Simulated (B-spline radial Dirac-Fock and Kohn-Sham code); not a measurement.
# Form factor and incoherent scattering function of Sg¹⁰⁵⁺

System: seaborgium as Sg¹⁰⁵⁺ in the configuration 1s1 (predicted ground configuration).

Level of theory: relativistic Hartree-Fock (Dirac-Fock) wave functions, averaged over the configuration; a radial B-spline solver. f₀ is the Fourier transform of the spherical electron density, S the Waller-Hartree incoherent function, and s = sin θ/λ. The electron scattering factor follows from the Mott-Bethe formula f_e = 0.023934 Å⁻¹·(Z − f₀)/s².

```
s (Å⁻¹)     f₀      S   f_e (Å)
      0  1.000  0.000         –
   0.05  1.000  0.000  1005.228
    0.1  1.000  0.000   251.307
   0.15  1.000  0.000   111.692
    0.2  1.000  0.000    62.827
   0.25  1.000  0.000    40.209
    0.3  1.000  0.000    27.923
   0.35  1.000  0.000    20.515
    0.4  1.000  0.000    15.707
   0.45  1.000  0.000    12.410
    0.5  1.000  0.001    10.052
    0.6  1.000  0.001     6.981
    0.7  0.999  0.001     5.129
    0.8  0.999  0.002     3.927
    0.9  0.999  0.002     3.103
      1  0.999  0.002     2.513
    1.1  0.999  0.003     2.077
    1.2  0.998  0.004     1.745
    1.4  0.998  0.005     1.282
    1.6  0.997  0.006     0.982
    1.8  0.996  0.008     0.776
      2  0.995  0.010     0.628
    2.5  0.992  0.015     0.402
      3  0.989  0.022     0.279
    3.5  0.985  0.029     0.205
      4  0.981  0.038     0.157
      5  0.970  0.059     0.101
      6  0.958  0.083     0.070
```

f₀ starts at the number of electrons, 1. The sum of ⟨r²⟩ over the electrons is 0.0001666 bohr². For an ion f_e diverges as s goes to zero, because of the net charge.

Values without a named source are computed, but for edge energies of neutral atoms, which are taken from tables.
